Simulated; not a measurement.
Computed with an electronic-structure code on PBE0-D4/def2-TZVP structures; ΔE is electronic, products minus reactants. CBS: MP2 limit from def2 TZ/QZ plus the TZ coupled-cluster correction, frozen cores. This one scheme is used for every species. Functionals use def2-TZVPP. HSE06 is defined as in plane-wave codes. For Ga outer-core shells are correlated without core-valence functions, which leaves a few kJ/mol of doubt a bond. Scalar relativity is left out up to krypton. Each species was taken in one conformer, which may not be the lowest. Close contacts that the SMILES don't draw, and that count in the energies: Ga···N 2.54 Å in `C[CH](N)[GaH2]`.

Reaction (ligand exchange at a Ga–C bond): `C[CH](N)[GaH2]` + `[SiH3]N[SiH3]` → `[SiH3][N]([SiH3])[GaH2]` + `CCN`

`C[CH](N)[GaH2]`:

```xyz
12

C     0.907   -0.672    1.051
C    -0.358   -0.252    0.344
N    -0.499    1.217    0.388
Ga   -0.444   -0.332   -1.627
H     0.994   -1.761    1.068
H     0.922   -0.306    2.084
H     1.797   -0.283    0.546
H    -1.232   -0.673    0.844
H    -1.392    1.579    0.082
H     0.267    1.729   -0.032
H    -1.843   -0.273   -2.345
H     0.880    0.028   -2.403
```

`[SiH3]N[SiH3]`:

Z-matrix (Å, degrees):
```
Si
N 1 1.726
H 1 1.490 2 112.6
H 1 1.484 2 107.4 3 119.9
H 1 1.489 2 110.9 3 -120.0
Si 2 1.726 1 128.9 3 -109.8
H 2 1.011 1 115.5 3 66.2
H 6 1.490 2 112.6 1 109.8
H 6 1.484 2 107.4 1 -10.1
H 6 1.488 2 110.9 1 -130.1
```

`[SiH3][N]([SiH3])[GaH2]`:

```xyz
12

Si    0.947    0.810    1.109
N    -0.082   -0.103    0.051
Si   -0.086    0.266   -1.644
Ga   -1.162   -1.452    0.723
H     0.813    0.290    2.494
H     2.371    0.704    0.685
H     0.583    2.254    1.094
H    -1.057   -0.619   -2.337
H    -0.469    1.687   -1.878
H     1.265    0.065   -2.239
H    -1.077   -1.697    2.260
H    -2.046   -2.205   -0.318
```

`CCN`:

Z-matrix (Å, degrees):
```
C
C 1 1.521
H 1 1.094 2 110.9
H 1 1.094 2 111.5 3 120.1
H 1 1.094 2 110.9 3 -119.7
N 2 1.454 1 115.8 3 59.8
H 2 1.095 1 109.6 3 -178.0
H 2 1.095 1 109.6 3 -62.3
H 6 1.013 2 110.3 1 -58.7
H 6 1.013 2 110.3 1 58.7
```

| level | ΔE (kcal/mol) |
| --- | --- |
| revPBE-D4 | -20.5 |
| ωB97X-V | -23.5 |
| revPBE | -19.8 |
| BLYP | -20.1 |
| r2SCAN0 | -22.8 |
| HSE06 | -21.6 |
| HF/def2-SVP | -28.2 |
| MP2/CBS(def2) | -23.4 |

What does CCSD(T)/CBS give? (Best estimate.)

The calculation gave: -23.2 kcal/mol. The listed levels differ from it by 2.7, -0.3, 3.4, 3.1, 0.4, 1.6, -5.0, -0.2 kcal/mol.

Largest T1 diagnostic among the species: 0.014.

At CCSD(T), def2-SVP lies −2.9 kcal/mol from the extrapolated value and def2-TZVPP −1.2 kcal/mol. The D4 term adds −1.0 kcal/mol with B3LYP and −0.6 kcal/mol with PBE0; it sums over pairs of atoms, weighted by their polarisabilities, and B3LYP, whose exchange is more repulsive, gets the larger term.

B3LYP here is the variant with VWN-RPA as its local correlation; programs differ in this.

CCSD(T)/CBS has its own doubt, a few kJ/mol and more with outer-core shells, so smaller differences from it don't rank the levels.

Wall-clock times of runs on species here (10 to 12 atoms): revPBE-D4/def2-TZVPP single point (4 runs), 0.9 to 3.7 s each on 2 to 4 threads; PBE-D4/def2-TZVPP single point (4 runs), 1.2 to 4.3 s each on 2 to 4 threads; CCSD(T)/def2-SVP single point (4 runs), 1.2 to 13 s each on 2 to 4 threads; wB97X-V/def2-TZVPP single point (4 runs), 3.1 to 13 s each on 2 to 4 threads; PBE0-D4/def2-TZVP relaxation (4 runs), 7.5 to 63 s each on 2 to 4 threads, plus one NVIDIA H100 GPU for one of the runs; PBE0-D4/def2-TZVP vibrational analysis (4 runs), 47 s to 2.8 min each on 2 to 4 threads, plus one NVIDIA H100 GPU for one of the runs. They ran on AMD EPYC 7R13 or Intel Xeon at 2.6 GHz (where recorded). Some hosts and some GPUs were shared, and the program was a development build.
